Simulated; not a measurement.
Values are calculated unless marked as measured or tabulated.
Q: The mean radii <r> (bohr) of the occupied orbitals of an atom or ion are listed with their occupations. Code: a radial shooting solver on a logarithmic mesh with Libxc functionals. Model: Dirac Kohn-Sham, exchange-only PBE, spin-unpolarised, spherical densities, finite nucleus; Fermi nuclear charge, rms radius of each element as measured or else 0.836 A^(1/3) + 0.57 fm.

| orbital | occ. | <r> |
|---|---|---|
| 1s1/2 | 2 | 0.01481 |
| 2s1/2 | 2 | 0.06149 |
| 2p1/2 | 2 | 0.05011 |
| 2p3/2 | 4 | 0.05966 |
| 3s1/2 | 2 | 0.1599 |
| 3p1/2 | 2 | 0.1506 |
| 3p3/2 | 4 | 0.1679 |
| 3d3/2 | 4 | 0.1453 |
| 3d5/2 | 6 | 0.1505 |
| 4s1/2 | 2 | 0.3501 |
| 4p1/2 | 2 | 0.3495 |
| 4p3/2 | 4 | 0.3850 |
| 4d3/2 | 4 | 0.3850 |
| 4d5/2 | 6 | 0.3960 |
| 4f5/2 | 6 | 0.3945 |
| 4f7/2 | 8 | 0.4002 |
| 5s1/2 | 2 | 0.7509 |
| 5p1/2 | 2 | 0.7894 |
| 5p3/2 | 4 | 0.8722 |
| 5d3/2 | 4 | 1.017 |
| 5d5/2 | 6 | 1.050 |
| 6s1/2 | 2 | 1.770 |
| 6p1/2 | 2 | 2.065 |
| 6p3/2 | 4 | 2.376 |
| 7s1/2 | 1 | 5.768 |

Name the element and its charge. Open shells, if any, are shared by 2j + 1.

A: Z = 87, francium, charge 0: Fr in [Rn] 7s1. The 1s radius gives Z: for a bare nucleus <r> = (2 gamma + 1)/(2Z) with gamma = sqrt(1 - (Z/c)^2), 0.01463 bohr for Z = 87, and screening makes it slightly larger (0.01481 here). The occupations add up to 87, and the charge is Z minus that.

Time and hardware: the calculation behind this took 0.2 s (wall time) on one thread (processor not recorded).
